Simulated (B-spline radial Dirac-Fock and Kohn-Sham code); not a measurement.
# K-line shifts caused by a second vacancy in Md¹⁶⁺

System: mendelevium as Md¹⁶⁺, [Xe] 4f14 5d10 5f5 6s2.

The computed values come from a radial atomic solver: Dirac-Fock energy differences between relaxed states, corrected for Breit and QED terms. Each two-hole energy is an average over J within one jj subconfiguration, not an observable level; in light atoms, where LS coupling holds, the j-resolved values are not observed lines, and for a K spectator the Kα1 hypersatellite is nearly forbidden. Correlation and solid-state effects are left out.

Lines without a spectator: Kα2 (K-L2) 118084.1 eV, Kα1 (K-L3) 124166.3 eV, Kβ3 (K-M2) 138512.4 eV, Kβ1 (K-M3) 139959.0 eV. Shifts in eV with one spectator hole (a dash: not computed, or left out as unreliable):

```
spectator hole      Kα2      Kα1      Kβ3      Kβ1
        K (1s)  +1672.0  +1937.1  +2210.2  +2274.7
    L2 (2p1/2)   +251.0   +382.2        –   +623.8
    L3 (2p3/2)   +117.1   +155.1   +341.5        –
    M2 (3p1/2)        –    +68.4   +108.6   +131.4
    M3 (3p3/2)   +21.10        –    +66.9    +72.6
    M4 (3d3/2)    +5.34    +4.23        –        –
    M5 (3d5/2)    -1.20    +5.55        –        –
```
